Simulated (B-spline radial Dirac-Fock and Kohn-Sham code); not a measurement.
Ionisation of each subshell: Cf³⁺

System: californium as Cf³⁺ in the configuration [Rn] 5f8 7s1 (not the ground configuration); nuclear rms radius 5.8435 fm (A = 251).

Input file task.json (cfg lists n, l and occupation; rrms is the nuclear radius in fm):

```json
{"items": [{
  "Z": 98,
  "q": 3,
  "cfg": [[1, 0, 2], [2, 0, 2], [2, 1, 6], [3, 0, 2], [3, 1, 6], [3, 2, 10], [4, 0, 2], [4, 1, 6], [4, 2, 10], [4, 3, 14], [5, 0, 2], [5, 1, 6], [5, 2, 10], [5, 3, 8], [6, 0, 2], [6, 1, 6], [7, 0, 1]],
  "A": 251,
  "rrms": 5.8435,
  "do": ["binding"]
}]}
```

Run with: `python xray_run.py task.json out`

Calculated with a radial atomic solver, using Dirac-Fock (average of configuration) total-energy differences with a finite nucleus, the Breit interaction including its frequency dependence, and self-energy and vacuum-polarisation corrections. The model has no electron correlation. Energies are counted from the vacuum level. Subshells whose hole state is unreliable or did not converge are left out.

All terms are in eV, carry their sign (relaxation lowers the binding energy) and add up to the binding energy; ⟨r⟩ is the mean radius of the orbital in the initial state.

| subshell | −ε (Koopmans) | relaxation | Gaunt | retardation | self-energy | vacuum polarisation | binding energy | ⟨r⟩ (bohr) |
| --- | --- | --- | --- | --- | --- | --- | --- | --- |
| K (1s) | 136013.0 | -111.16 | -664.75 | 64.75 | -443.73 | 122.09 | 134980.2 | 0.012 |
| L1 (2s) | 26264.4 | -66.62 | -83.72 | 6.68 | -75.89 | 20.37 | 26065.3 | 0.051 |
| L2 (2p1/2) | 25360.2 | -72.96 | -140.29 | 12.61 | -9.18 | 3.03 | 25153.4 | 0.041 |
| L3 (2p3/2) | 20089.0 | -65.48 | -85.66 | 21.17 | -7.07 | -0.58 | 19951.4 | 0.052 |
| M1 (3s) | 6881.8 | -38.28 | -17.06 | 1.41 | -17.84 | 4.82 | 6814.9 | 0.133 |
| M2 (3p1/2) | 6468.9 | -40.06 | -28.35 | 2.03 | -2.64 | 0.80 | 6400.7 | 0.125 |
| M3 (3p3/2) | 5222.9 | -35.93 | -16.77 | 4.38 | -1.92 | -0.18 | 5172.5 | 0.145 |
| M4 (3d3/2) | 4582.8 | -39.92 | -12.59 | 1.27 | 1.07 | -0.21 | 4532.4 | 0.125 |
| M5 (3d5/2) | 4341.4 | -38.61 | -8.88 | 1.38 | 0.47 | -0.19 | 4295.6 | 0.130 |
| N1 (4s) | 1893.0 | -18.51 | -4.06 | 0.34 | -4.85 | 1.32 | 1867.2 | 0.289 |
| N2 (4p1/2) | 1701.8 | -18.75 | -6.85 | 0.46 | -0.62 | 0.21 | 1676.3 | 0.286 |
| N3 (4p3/2) | 1362.7 | -16.58 | -3.63 | 1.08 | -0.44 | -0.07 | 1343.1 | 0.323 |
| N4 (4d3/2) | 1060.9 | -17.01 | -2.16 | 0.18 | 0.33 | -0.07 | 1042.2 | 0.317 |
| N5 (4d5/2) | 999.7 | -16.39 | -1.26 | 0.22 | 0.19 | -0.06 | 982.4 | 0.328 |
| N6 (4f5/2) | 601.8 | -17.54 | -0.02 | -0.11 | 0.31 | -0.05 | 584.3 | 0.313 |
| N7 (4f7/2) | 585.2 | -17.20 | 0.39 | -0.10 | 0.25 | -0.05 | 568.5 | 0.318 |
| O1 (5s) | 477.0 | -7.80 | -0.93 | 0.07 | -1.25 | 0.34 | 467.5 | 0.593 |
| O2 (5p1/2) | 396.9 | -7.46 | -1.54 | 0.09 | -0.12 | 0.05 | 387.9 | 0.613 |
| O3 (5p3/2) | 311.3 | -6.25 | -0.72 | 0.25 | -0.07 | -0.02 | 304.4 | 0.689 |
| O4 (5d3/2) | 190.9 | -5.46 | -0.27 | 0.01 | 0.11 | -0.02 | 185.3 | 0.758 |
| O5 (5d5/2) | 177.7 | -5.11 | -0.08 | 0.02 | 0.07 | -0.02 | 172.6 | 0.785 |
| O6,7 (5f) | 47.41 | -2.98 | 0.16 | -0.03 | 0.06 | -0.01 | 44.61 | 1.086 |
| P2 (6p1/2) | 75.04 | -1.41 | -0.26 | 0.01 | -0.01 | 0.01 | 73.38 | 1.409 |
| P3 (6p3/2) | 58.99 | -0.94 | -0.10 | 0.04 | 0.00 | -0.01 | 57.99 | 1.628 |
| Q1 (7s) | 28.34 | -0.07 | -0.02 | 0.00 | -0.04 | 0.01 | 28.21 | 3.021 |

For the deepest level, K (1s), the Breit terms make up -0.445 % of the binding energy, QED -0.238 % and orbital relaxation -0.082 %.

Spin-orbit splittings: 2p 5202.0 eV, 3p 1228.2 eV, 3d 236.8 eV, 4p 333.2 eV, 4d 59.80 eV, 4f 15.86 eV, 5p 83.48 eV, 5d 12.64 eV.
